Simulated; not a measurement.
Input (RI-MP2/aug-cc-pV(Q+d)Z): A basis named .json is the Basis Set Exchange file of that set.

Input:
```yaml
crystal:
  periodic: [false, false, false]
  atoms:
    - {symbol: Al, position_ang: [-0.00000000, -0.00000000, -1.22411171]}
    - {symbol: Cl, position_ang: [0.00000000, 0.00000000, 0.93608542]}
basis:
  gaussian:
    orbitals: aug-cc-pV_Q+d_Z.json
    fitting: {mean_field: def2-universal-jkfit, correlation: aug-cc-pVQZ-RIFIT.json}
magnetization: {spin_polarized: true, initial_magnetization: 2}
correlation: {method: mp2, electrons: outside_noble_gas}
```

End of the output:

```
integrals: 0.09 GiB planned
256 factors; integrals over basis functions are off by at most 1.5e0 eV
388 factors; integrals over basis functions are off by at most 7.4e-1 eV
mean field: 0.36 GiB planned
mean field evaluation 1: about -19085.6226 eV, gradient 8.6e0 eV
mean field evaluation 2: about -19086.7059 eV, gradient 4.1e0 eV
mean field evaluation 4: about -19087.1126 eV, gradient 9.7e-1 eV
mean field evaluation 8: about -19087.1481 eV, gradient 1.8e-6 eV
mean field evaluation 16: about -19087.1481 eV, gradient 1.8e-6 eV
mean field -19087.14808923 eV, -701.4397545456 hartree, gradient 1.8e-6 eV, S^2 2.002985; 2 other end points of the search recorded, 0 dependent functions left out
10 core orbitals not correlated
reference -19087.14808923 eV, -701.4397545456 hartree; 6, 4 occupied and 162, 164 virtual orbitals, 388 factors
second order -6.57034041 eV of doubles, -0.00000000 eV of singles
Total energy: -19093.71842964 eV, -701.6812101020 hartree
```
